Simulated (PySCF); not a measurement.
Ta(C5H4Me)2(SH)2, C12H16S2Ta (doublet state).
Cartesian coordinates in Å at the PBE0-D3(BJ)/def2-SVP level; atoms count from 1:
```
atom  x, y, z in Å
Ta1    0.1883   -0.2852   -0.1251
C2     0.4905   -0.2495    2.3061
C3     1.8261   -0.3852    2.9507
C4    -0.1550    0.9668    1.9313
C5    -1.4311    0.6589    1.4116
C6    -1.5890   -0.7540    1.4489
C7    -0.4118   -1.3094    1.9993
H8     2.3157   -1.3118    2.6185
H9     1.7210   -0.4103    4.0476
H10    2.4743    0.4566    2.6718
H11    0.2726    1.9634    2.0316
H12   -2.1583    1.3804    1.0436
H13   -2.4610   -1.3127    1.1121
H14   -0.2106   -2.3677    2.1539
C15   -0.7677    0.9519   -1.9580
C16   -0.8943    2.4382   -1.9183
C17    0.3289    0.2232   -2.5148
C18    0.0543   -1.1557   -2.4336
C19   -1.2009   -1.3214   -1.7977
C20   -1.7168   -0.0195   -1.5321
H21   -1.6555    2.7594   -1.1929
H22   -1.1862    2.8321   -2.9055
H23    0.0670    2.8937   -1.6370
H24    1.2401    0.6681   -2.9074
H25    0.7261   -1.9514   -2.7442
H26   -1.6970   -2.2689   -1.5928
H27   -2.6892    0.1999   -1.0955
S28    2.1209    1.2812   -0.1264
H29    3.0188    0.5499   -0.8267
S30    1.9766   -2.0052   -0.1143
H31    1.2418   -3.1265   -0.3112
```

Computed, not measured: PBE0-D3(BJ)/def2-SVP geometry optimisation, gas phase, def2 core potentials past Kr (PySCF).

**Question.** Which atoms are bound to Ta1, and at what distances?

**Answer.** 12 atoms: C20 2.383 Å, C19 2.409 Å, C15 2.409 Å, C6 2.420 Å, C5 2.424 Å, C4 2.432 Å, C7 2.434 Å, C17 2.447 Å, C2 2.450 Å, C18 2.471 Å, S30 2.481 Å, S28 2.488 Å. The nearest atom not counted as bound is H29, at 3.03 Å (others tie with it).

**Question.** List the angles at Ta1, the widest 15.

**Answer.** 
```json
{"angle": "C4–Ta1–C18", "degrees": "164.5", "distance of the outer atoms (Å)": "4.86"}
{"angle": "C2–Ta1–C17", "degrees": "163.5", "distance of the outer atoms (Å)": "4.85"}
{"angle": "C7–Ta1–C17", "degrees": "162.6", "distance of the outer atoms (Å)": "4.82"}
{"angle": "C2–Ta1–C18", "degrees": "159.9", "distance of the outer atoms (Å)": "4.85"}
{"angle": "C2–Ta1–C15", "degrees": "142.8", "distance of the outer atoms (Å)": "4.61"}
{"angle": "C7–Ta1–C15", "degrees": "141.5", "distance of the outer atoms (Å)": "4.57"}
{"angle": "C2–Ta1–C19", "degrees": "140.0", "distance of the outer atoms (Å)": "4.57"}
{"angle": "C5–Ta1–S30", "degrees": "138.5", "distance of the outer atoms (Å)": "4.59"}
{"angle": "C4–Ta1–C19", "degrees": "136.7", "distance of the outer atoms (Å)": "4.50"}
{"angle": "C4–Ta1–C17", "degrees": "136.6", "distance of the outer atoms (Å)": "4.53"}
{"angle": "C19–Ta1–S28", "degrees": "135.9", "distance of the outer atoms (Å)": "4.54"}
{"angle": "C6–Ta1–C17", "degrees": "135.9", "distance of the outer atoms (Å)": "4.51"}
{"angle": "C5–Ta1–C18", "degrees": "133.9", "distance of the outer atoms (Å)": "4.50"}
{"angle": "C6–Ta1–S28", "degrees": "133.9", "distance of the outer atoms (Å)": "4.52"}
{"angle": "C2–Ta1–C20", "degrees": "133.1", "distance of the outer atoms (Å)": "4.43"}
```

**Question.** Describe the arrangement about Ta1 in numbers.

**Answer.** Angles from 33.3° to 164.5°. Some of the bound atoms are bonded to each other. The Ta–C distances aren't all alike: 2.383 to 2.471 Å.

**Question.** What are the other bond lengths?

**Answer.** C2–C3, C15–C16 1.491 Å; C2–C4 and 3 like bonds 1.426 Å; C4–C5, C6–C7, C17–C18 1.411 Å; C5–C6, C18–C19 1.420 Å; C19–C20 1.425 Å. (A selection.)

**Question.** Give some angles away from the centre.

**Answer.** Ta1–C2–C3 122.6°, Ta1–C2–C4 72.3°, C3–C2–C4 126.7°, C3–C2–C7 126.4°, C4–C2–C7 106.9°, Ta1–C4–C2 73.7°, Ta1–C4–C5 72.8°, C2–C4–C5 108.6°, Ta1–C5–C4 73.4°, Ta1–C5–C6 72.8°.

**Question.** What are the rotational constants (commonest isotopes, rigid rotor)?

**Answer.** A = 615.5, B = 449.1, C = 421.9 MHz: an asymmetric top.

Point group: C1 (no symmetry element, even within 0.4 Å). Charge 0, doublet. ⟨S²⟩ = 0.755 (exact for a doublet: 0.75). PBE0-D3(BJ)/def2-SVP frequencies: not computed here.

The PBE0-D3(BJ)/def2-SVP geometry optimisation behind this (31 atoms in its input) took 62 min of wall time on one thread of Arm Neoverse V2, with a peak memory of 2.5 GiB. The host was shared with other jobs.
